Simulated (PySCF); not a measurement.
Species: C₂BCl₂ (doublet state).
Numbering: `[C:1]#[C:2][B:3]([Cl:4])[Cl:5]`

Level of theory: PySCF 2.14.0, PBE0-D3(BJ)/def2-SVP geometry optimisation, gas phase.

Problem. Give the optimised bond lengths and angles.

Solution. 
```
          bond  length (Å)   order
         C1≡C2       1.223  triple
         C2–B3       1.519  single
B3–Cl4, B3–Cl5       1.744  single
```

Bonds in one row agree within 0.01 Å and their mean is given. Orders are formal, as drawn. A selection of angles:
```
     angle  degrees
  C1–C2–B3    179.9
 C2–B3–Cl4    120.0
Cl4–B3–Cl5    120.0
```

B3 (boron bonded to C and 2 Cl) is planar (angles 120.0°, 120.0° and 120.0°, sum 360.0°, 0.00 Å off the plane of its three neighbours). The 5 heavy atoms lie in one plane (0.001 Å rms).

Point group: C2v (tolerance 0.08 Å). No PBE0-D3(BJ)/def2-SVP frequencies stand behind this structure, so it isn't proved a minimum. ⟨S²⟩ = 0.799 (exact for a doublet: 0.75).

Hardware: one thread, Arm Neoverse V2, on a shared host. Cost: 20 s wall. These figures are those of the optimisation.
